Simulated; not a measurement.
Cr3+, configuration [Ar] 3d3 (the NIST ground configuration).

All-electron calculation, Dirac Kohn-Sham, LDA (Slater exchange, Perdew-Wang correlation), spin-unpolarised, spherical densities, finite nucleus; open shells fill j = l - 1/2 first; Fermi nuclear charge, rms radius 3.6452 fm. Program: a radial shooting solver on a logarithmic mesh with Libxc functionals.

Energy parts (Ry):
| part | energy |
|---|---|
| total | -2092.99603 |
| kinetic | 2116.72339 |
| electron-nucleus | -4942.52008 |
| Hartree | 823.69502 |
| exchange-correlation | -90.89436 |

Orbitals (lengths in bohr, moments of r in powers of bohr; <r^-3> diverges for s and p1/2; r(max) is where P^2 peaks; r(90%) holds 90 % of the orbital's charge):
orbital  occ.  eigenvalue (Ry)   r(max)  r(90%)   <r^-3>   <1/r>
1s1/2       2        -434.0234  0.04168   0.114        -   23.84
2s1/2       2        -51.87468   0.2441   0.456        -   5.054
2p1/2       2        -44.56237   0.1961   0.425        -   5.002
2p3/2       4        -43.92881   0.1985   0.429    353.6   4.926
3s1/2       2         -8.25208   0.7732    1.33        -   1.593
3p1/2       2         -6.20214   0.7856    1.43        -   1.475
3p3/2       4         -6.12276   0.7923    1.45    44.58   1.459
3d3/2       3         -2.89832   0.7866    1.84    4.025   1.169
3d5/2       0         -2.89014   0.7888    1.85    3.971   1.166
4s1/2       0         -2.12729    2.165    3.47        -  0.5569
4p1/2       0         -1.66181    2.437    3.97        -  0.4896
4p3/2       0         -1.65099    2.453    3.99    6.108  0.4864
4d3/2       0         -1.00859    3.317    5.45   0.5506  0.3686
4d5/2       0         -1.00746    3.322    5.46   0.5451  0.3682
4f5/2       0         -0.62816    4.363    7.47  0.02092  0.2296
4f7/2       0         -0.62814    4.363    7.47  0.02091  0.2295

The highest occupied level is 3d3/2 at -39.434 eV. The electron density at the nucleus is 1.137e+04 e/bohr^3. Summed over all electrons, <r^2> = 13.31 bohr^2, which gives a Langevin (diamagnetic) susceptibility term of -10.5 x 10^-6 cm^3/mol. The density falls to 0.001 e/bohr^3 at r = 2.78 bohr.

Cost: the calculation behind this took 0.14 s of wall time on one thread (processor not recorded).
